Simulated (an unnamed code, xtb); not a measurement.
System: SrF (charge +1, singlet). SMILES: [F][Sr+]

Atoms: Sr1, F2. Bonds: Sr1-F2.

Optimised bond lengths (Å) and angles (degrees) at several levels: GFN-FF with xtb; GFN1-xTB with xtb; HF/def2-TZVP with the unnamed code; SVWN5/def2-TZVP with the unnamed code; PBE/def2-TZVP with the unnamed code; B3LYP-D3(BJ)/def2-TZVP with the unnamed code; wB97X-V/def2-TZVP with the unnamed code.

| coordinate | GFN-FF | GFN1-xTB | HF/def2-TZVP | SVWN5/def2-TZVP | PBE/def2-TZVP | B3LYP-D3(BJ)/def2-TZVP | wB97X-V/def2-TZVP |
|---|---|---|---|---|---|---|---|
| Sr1-F2 | 2.443 | 1.969 | 2.034 | 1.987 | 2.013 | 2.019 | 2.016 |
